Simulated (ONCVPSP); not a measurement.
# Hardness and transferability of assorted potentials

Generated with ld1.x 7.5 (TM, RRKJ, ultrasoft, PAW), atompaw 4.2 or ONCVPSP 4.0.1. The cutoff is in Ry: for ld1.x and atompaw files where the sum of valence levels is converged to 10 mRy in a Bessel basis, for ONCV files where the hardest occupied wave has 1 mHa per electron of residual kinetic energy. The error is the largest all-electron minus pseudo excitation energy over each file’s own four to seven test configurations (ionisations up to +4, promotions, holes and added fractions of an electron), all of which were solved. The labels leave out finer settings (local radius, basis sizes, second energies), which also bear on the numbers. Spin-polarised tests are not counted. The rows are a selection from randomly drawn settings: files with unsolved tests, undetermined cutoffs or missed reference levels are left out.

A true bound ghost makes a file unfit for plane-wave use even where its test errors are small: the radial tests pick states by their node count and pass the ghost by.

```tsv
element	potential	cutoff (Ry)	largest error (meV)	bound ghosts
Ar	ONCV, LDA (Perdew-Wang 92), scalar-relativistic, rc 1.05/0.95/0.85 (spd), local d, core correction no, reference 3s2 3p4.5, qcut 4.8/9.1/9.6, projectors 2/1/0	254	+22	none
Fe	ONCV, PBE, scalar-relativistic, rc 2.40/1.00/1.50 (spd), local smoothed, core correction yes, reference 3p6 3d6 4s2, qcut 3/15.3/10.8, projectors 1/1/3	121	+84	s
Rb	ONCV, PBE, scalar-relativistic, rc 2.35/2.10/4.00 (spd), local smoothed, core correction yes, reference 4s2 4p6 4d1, qcut 5.2/8.2/2.8, projectors 2/1/2	36	+7.5	none
Rb	ONCV, LDA (Perdew-Wang 92), scalar-relativistic, rc 1.95/2.10/2.20 (spd), local smoothed, core correction yes, reference 4s2 4p6 5s1, qcut 6.8/5.4/4.8, projectors 2/1/2	29	+15	none
Nb	ONCV, PBE, scalar-relativistic, rc 1.80/1.80/2.85 (spd), local smoothed, core correction yes, reference 4s2 4p6 4d4 5s0.5 5p0.5, qcut 8.3/9.7/5.6, projectors 2/2/2	47	+21	none
Tc	ONCV, PBE, scalar-relativistic, rc 1.55/1.80/2.25 (spd), local smoothed, core correction yes, reference 4s2 4p6 4d5 5s2, qcut 6.6/8.8/7.5, projectors 2/3/2	48	-6.5	none
```

Problem. Fill in the row for Cm: ONCV, PBE, scalar-relativistic, rc 2.25/2.15/3.10/1.00 (spdf), local smoothed, core correction yes, reference 5f7 6s2 6p6 6d1 7s1.5, qcut 5.2/6.1/6.2/11, projectors 2/2/1/2.

Solution. cutoff 312 Ry, largest error -10 meV, bound ghosts: s, p, d, f.

Problem. Fill in the row for Ru: ONCV, PBE, scalar-relativistic, rc 1.80/1.75/1.80 (spd), local smoothed, core correction no, reference 4s2 4p6 4d7 5s1, qcut 7.5/6.2/9.3, projectors 2/1/2.

Solution. cutoff 50 Ry, largest error +33 meV, bound ghosts: none.

Cost: 8 timed runs behind this took 2.9 to 7.5 s of wall time each (median 4.5 s), on one thread (processor not recorded).
